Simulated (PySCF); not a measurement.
C3H9SSi, charge -1, singlet, geometry from GFN2-xTB (a state made from the parent by changing its charge). Base run: PySCF with M062X/6-31G.

Here is a job for PySCF.
```python
from pyscf import gto, scf, dft

mol = gto.M(
    atom='''
C    -0.66527905    1.39158027   -1.26798844
Si   -0.03507884   -0.04241848   -0.15351759
C     1.43819436   -0.76993238   -1.15138511
C    -1.40188933   -1.38222373   -0.33324230
S     0.40325756    0.48763215    1.76479966
H    -0.88868398    1.07031541   -2.28394357
H    -1.56974025    1.82811284   -0.85120668
H     0.07778923    2.18330239   -1.32581044
H     1.82554760   -1.66085812   -0.66299329
H     1.16582809   -1.04088496   -2.17005435
H     2.25285442   -0.05177741   -1.20523852
H    -1.60814861   -1.63892436   -1.37095497
H    -2.33142107   -1.04009766    0.11535357
H    -1.11119842   -2.29398882    0.18299504
''',
    basis='6-31g',
    charge=-1,
    verbose=4,
)

mf = dft.RKS(mol)
mf.xc = 'm062x'
mf.kernel()
```

The base run was repeated with changes; each row names its change, and settings that it needs were set with it.

| change | ΔE vs base (mEh) | fitting functions |
|---|---|---|
| base | 0.000 | - |
| auxbasis = cc-pvtz-ri | [?] | [?] |
| auxbasis = default (with mf = mf.density_fit()) | 0.030 | 641 |
| auxbasis = even-tempered beta=1.6 | -3.052 | 797 |
| auxbasis = cc-pvdz-jkfit | 0.030 | 641 |
| auxbasis = cc-pvqz-jkfit | -0.007 | 1073 |
| auxbasis = even-tempered beta=3.0 | [?] | [?] |
| only_dfj = on; auxbasis = def2-universal-jfit | [?] | [?] |
| auxbasis = cc-pvtz-jkfit | 0.008 | 749 |
| auxbasis = def2-universal-jkfit | -0.010 | 643 |

Task: What belongs in the gaps?

Result: 
- auxbasis = cc-pvtz-ri, ΔE vs base (mEh): -9.998
- auxbasis = cc-pvtz-ri, fitting functions: 757
- auxbasis = even-tempered beta=3.0, ΔE vs base (mEh): -5.745
- auxbasis = even-tempered beta=3.0, fitting functions: 359
- only_dfj = on; auxbasis = def2-universal-jfit, ΔE vs base (mEh): -0.184
- only_dfj = on; auxbasis = def2-universal-jfit, fitting functions: 348

A fitting set is made for a task (jfit for Coulomb, jkfit for Coulomb and exchange, ri for correlation) and for a family of orbital bases.
